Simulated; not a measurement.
Me2Te2 (C2H6Te2). Charge 0, multiplicity 3. Geometry r2SCAN-D4/def2-SVP, that of the neutral singlet; atoms count from 1.

| atom | x (Å) | y (Å) | z (Å) |
| --- | --- | --- | --- |
| C1 | 0.034 | -0.606 | 2.173 |
| Te2 | 1.526 | 0.540 | 1.072 |
| Te3 | -0.129 | 1.827 | -0.644 |
| C4 | -0.199 | 0.327 | -2.224 |
| H5 | 0.576 | -1.139 | 2.969 |
| H6 | -0.453 | -1.326 | 1.504 |
| H7 | -0.698 | 0.082 | 2.611 |
| H8 | -0.824 | 0.747 | -3.026 |
| H9 | 0.817 | 0.144 | -2.594 |
| H10 | -0.651 | -0.596 | -1.841 |

In the def2 sets Te takes a core potential; there is no spin–orbit coupling. At PBE0-D4/def2-TZVP a singlet of charge 0 lies 2.68 eV below the triplet at the same geometry.

(1) Estimate the Mulliken populations from the PBE0/def2-TZVP orbitals of the program.

(2) Where does the spin sit?

(3) And the Mayer bond orders between heavy atoms (over 0.3)?

Results:

(1) 
```tsv
atom	charge (e)	spin (α − β)
C1	-0.46	-0.04
Te2	0.00	1.01
Te3	0.00	1.01
C4	-0.46	-0.04
H5	0.16	0.01
H6	0.15	0.00
H7	0.16	0.02
H8	0.16	0.01
H9	0.16	0.02
H10	0.15	0.00
```
Mulliken values depend strongly on the basis.

(2) Summed by element: C -0.07, Te 2.02, H 0.05, of 2 unpaired in all. Largest on single atoms: Te3 1.01, Te2 1.01, C4 -0.04.

(3) C1–Te2 0.98 (2.18 Å); Te2–Te3 1.13 (2.71 Å); Te3–C4 0.98 (2.18 Å).
